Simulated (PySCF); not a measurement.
**C$_{4}$H$_{8}$ (charge 0, multiplicity 1)**

The numbers are results of PySCF with B3LYP-D3(BJ)/def2-TZVP, not measurements. In this run the drawn structure [CH2]CC[CH2] fell apart into two ethylene molecules (C=C.C=C); the values and geometry below are for that closed-shell pair.

- HOMO = -7.48 eV
- dipole moment = 0.00 D
- LUMO = -0.36 eV
- HOMO–LUMO gap = 7.13 eV
- total energy = -157.2568 Ha
- cost = about 50 core-seconds (a rough figure)

```xyz
12

C      2.6571     0.1721    -0.1496
C      1.5982    -0.0899     0.6023
C     -1.5962    -0.0008    -0.7920
C     -2.6589    -0.0811    -0.0050
H      3.2261    -0.6163    -0.6277
H      2.9984     1.1863    -0.3204
H      1.0260     0.6964     1.0788
H      1.2537    -1.1028     0.7717
H     -1.1234    -0.8826    -1.2069
H     -1.1478     0.9501    -1.0521
H     -3.1293     0.8024     0.4105
H     -3.1039    -1.0338     0.2562
```
Charge 0, spin multiplicity 1.
